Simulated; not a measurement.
Geometry optimisation, RKS B3LYP-D4/def2-SVP.

The input (input.yaml):

```yaml
crystal:
  periodic: [false, false, false]
  atoms:
    - { symbol: C, position_ang: [-1.4668, 0.8267, 1.6547] }
    - { symbol: C, position_ang: [-0.3784, 0.751, 0.9567] }
    - { symbol: Cl, position_ang: [-0.50813, 0.38392, -0.72629] }
    - { symbol: B, position_ang: [1.0698, 1.00379, 1.51413] }
    - { symbol: O, position_ang: [2.26579, 0.97532, 0.74748] }
    - { symbol: C, position_ang: [2.53344, 2.25425, 0.28689] }
    - { symbol: H, position_ang: [-2.4524, 0.7154, 1.1711] }
    - { symbol: H, position_ang: [-1.4584, 1.1468, 2.6903] }
    - { symbol: H, position_ang: [1.10314, 1.21532, 2.71832] }
    - { symbol: H, position_ang: [2.7298, 2.9641, 1.11852] }
    - { symbol: H, position_ang: [1.6908, 2.67349, -0.35437] }
    - { symbol: H, position_ang: [3.43867, 2.21794, -0.36771] }
basis:
  gaussian: { orbitals: def2-SVP }
hamiltonian:
  xc: b3lyp
  dispersion: d4
relax:
  f_tol: 0.015
  max_steps: 40
```

Command:

```bash
$ dft run input.yaml --threads 2 --pin off --max-ram 3072MiB --backend cpu --events-out ev --progress --plain --runs-dir out
```

Question: Where does it end, and by what steps?

Answer: It did not converge within its limit. The force dipped under the threshold on the way, but the program's further checks kept it going. After 39 steps the energy has fallen by 0.821 eV; O5 moved furthest, 1.13 Å.

```csv
step,energy less start (eV),largest force component (eV/Å),accepted
0,0.0000,3.157,yes
2,-0.2876,0.844,yes
4,-0.3870,0.653,yes
6,-0.4720,0.430,yes
8,-0.6186,1.281,yes
10,-0.7433,0.673,yes
12,-0.7685,0.529,no
14,-0.7934,0.053,yes
16,-0.7948,0.064,yes
18,-0.7956,0.047,yes
20,-0.7961,0.059,yes
22,-0.7968,0.052,yes
24,-0.7975,0.132,yes
26,-0.8007,0.096,yes
28,-0.8074,0.131,yes
30,-0.8134,0.030,yes
32,-0.8143,0.023,yes
34,-0.8175,0.164,yes
36,-0.8203,0.040,yes
38,-0.8210,0.053,yes
39,-0.8214,0.034,yes
```

```xyz
12
Properties=species:S:1:pos:R:3
C -1.443 0.568 1.577
C -0.295 0.931 0.985
Cl -0.246 0.974 -0.784
B 0.969 1.299 1.844
O 2.122 1.855 1.447
C 2.514 2.307 0.159
H -2.349 0.324 1.015
H -1.485 0.518 2.669
H 0.888 1.064 3.029
H 3.457 2.861 0.277
H 1.756 2.969 -0.287
H 2.678 1.458 -0.523
```

Time of the run: 2.6 min on 2 threads of Arm Neoverse V1 (shared host), peak memory 0.28 GiB.
